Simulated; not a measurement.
The numbers below are computed, except where a source is named.
Task: The americium ion Am2+, [Rn] 5f7. Level of theory: non-relativistic Kohn-Sham, PBE, spin-polarised, spherical densities, point nucleus (a radial shooting solver on a logarithmic mesh with Libxc functionals). Every spin shell is full or empty, so the densities are truly spherical. Functionals are evaluated on that one density, not self-consistently. Rank these exchange functionals by their error against the exact value of the orbitals, and give that value: LDA, PBEsol, revPBE, RPBE, OPTX, revTPSS, SCAN, r2SCAN, MS2, TASK.

Result: Exact: -454.567 hartree. From best to worst, with 100 (|E| - |E exact|)/|E exact| (equal figures are ties): SCAN +0.01, r2SCAN -0.22, RPBE -0.23, revPBE -0.26, MS2 -0.67, revTPSS -0.89, PBEsol -1.68, TASK -1.70, OPTX +2.09, LDA -3.52.

The calculation behind this needed 0.3 s of wall time on one thread (processor not recorded).
